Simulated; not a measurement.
Effect of the nuclear size on neutral protactinium, [Rn] 5f2 6d1 7s2. Method: Dirac Kohn-Sham, relativistic LDA (MacDonald-Vosko exchange, VWN5 correlation), spin-unpolarised, spherical densities, finite nucleus; open shells are shared between the two j in proportion to 2j + 1; Fermi nuclear charge, rms radius 5.6995 fm; computed with a radial shooting solver on a logarithmic mesh with Libxc functionals. The rms radius is varied about that value; shifts are against it.

rms radius (fm)  total energy shift (eV)  density at nucleus (e/bohr^3)  1s1/2 shift (meV)  2s1/2 shift (meV)  6s1/2 shift (meV)  6p1/2 shift (meV)  7s1/2 shift (meV)  5f7/2 shift (meV)  7p1/2 (empty) shift (meV)
5.0897                             -64.3                      5.984e+06             -24800              -4130              -11.8              0.735             -0.897               2.01                      0.383
5.4487                             -26.8                      5.764e+06             -10400              -1730              -4.91              0.306             -0.375              0.838                      0.160
5.6995                                 0                      5.623e+06              0.000              0.000              0.000              0.000              0.000              0.000                      0.000
5.9332                              25.5                        5.5e+06               9850               1640               4.67             -0.290              0.356             -0.796                     -0.152
6.3093                              67.5                      5.316e+06              26100               4340               12.3             -0.767              0.941              -2.11                     -0.402

Slopes of the eigenvalues against <r^2> in GHz/fm^2, as finite differences over the two radii next to the reference (eigenvalue slopes, not the field-shift constants of lines): 1s1/2 886000, 2s1/2 148000, 6s1/2 420, 6p1/2 -26.2, 7s1/2 32.0, 5f7/2 -71.7, 7p1/2 (empty) -13.7.

Time and hardware: 5 timed runs behind this needed 0.18 to 0.2 s of wall time each (median 0.19 s), on one thread (processor not recorded).
